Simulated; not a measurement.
# Computed against measured: atomisation enthalpy at 298 K

8 molecules with two or more fluorines; the atomisation enthalpy at 298 K in kJ/mol, computed less measured. Shapes, held fixed at every level: PBE0-D4/def2-TZVP. Flexible molecules stand in one conformer, not always the lowest. Thermal terms are harmonic and unscaled (PBE0-D4/def2-TZVP); the spin-orbit lowering of the free atoms is taken from their spectra. Programs: an electronic-structure code. Measured values: Active Thermochemical Tables, CRC Handbook of Chemistry and Physics, NIST-JANAF tables.

Levels: A = BHLYP-D4/def2-TZVPP; B = MP2/def2-SVP; C = MP2/def2-TZVPP.

```json
{"molecule": "S2F2 (Difluorodisulfane)", "from tabulated heats": "1049", "A": "-158", "B": "-211", "C": "-31"}
{"molecule": "CBrF3 (bromofluoroform)", "from tabulated heats": "1719", "A": "-153", "B": "-13", "C": "+51"}
{"molecule": "CHBrF2 (bromodifluoromethane)", "from tabulated heats": "1630", "A": "-115", "B": "-44", "C": "+27"}
{"molecule": "CHF3 (trifluoromethane)", "from tabulated heats": "1869", "A": "-126", "B": "-17", "C": "+37"}
{"molecule": "SF4 (sulfur tetrafluoride)", "from tabulated heats": "1358", "A": "-188", "B": "-193", "C": "+40"}
{"molecule": "SiF4 (SMILES F[Si](F)(F)F)", "from tabulated heats": "2382", "A": "-160", "B": "-128", "C": "+55"}
{"molecule": "C2H2F2 (vinylidene fluoride)", "from tabulated heats": "2361", "A": "-105", "B": "-30", "C": "+30"}
{"molecule": "C2Br2F4 (1,2-dibromotetrafluoroethane)", "from tabulated heats": "2764", "A": "-222", "B": "-14", "C": "+98"}
```

(1) Sum up the errors.

Answers

(1) 
```csv
level,kind,mean error,mean absolute error,worst case
BHLYP-D4/def2-TZVPP,global hybrid,-153.4,153.4,C2Br2F4
MP2/def2-SVP,perturbation theory,-81.2,81.2,S2F2
MP2/def2-TZVPP,perturbation theory,+38.4,46.1,C2Br2F4
```

On this set MP2/def2-TZVPP has the smallest mean absolute error and BHLYP-D4/def2-TZVPP the largest. BHLYP-D4/def2-TZVPP is too low in 8 of 8; MP2/def2-SVP is too low in 8 of 8; MP2/def2-TZVPP is too high in 7 of 8. The molecules' own spin-orbit binding is left out, so errors for heavy halides read too negative. The tabulated values of S2F2, SF4, SiF4, C2H2F2, C2Br2F4 are in doubt (older tables, estimates, or at odds with other calculations) and kept here. Over the 3 molecules whose values aren't doubted the mean absolute errors are A 131.3; B 24.7; C 38.3. Correlated wave functions converge slowly with the basis. Relativity is left out for Br. Outer-core shells of Br are correlated in most correlated rows, in sets that cover them unevenly. The set is small.

Cost: 32 timed runs behind this (inputs of 4 to 8 atoms) took 0.5 to 80 s of wall time each (median 4.5 s), on 2 to 4 threads of various AMD EPYC and Arm Neoverse processors (where recorded), plus one NVIDIA H100 GPU for 4 of the runs. Among them: BHLYP-D4/def2-TZVPP single point (8 runs), 0.65 to 4.1 s each on 2 to 4 threads, plus one NVIDIA H100 GPU for one of the runs; PBE0-D4/def2-TZVP vibrational analysis (8 runs), 10 to 80 s each on 2 to 4 threads, plus one NVIDIA H100 GPU for one of the runs. This isn't a like-for-like benchmark. Some hosts and some GPUs were shared, so the times are rough. The program was a development build.
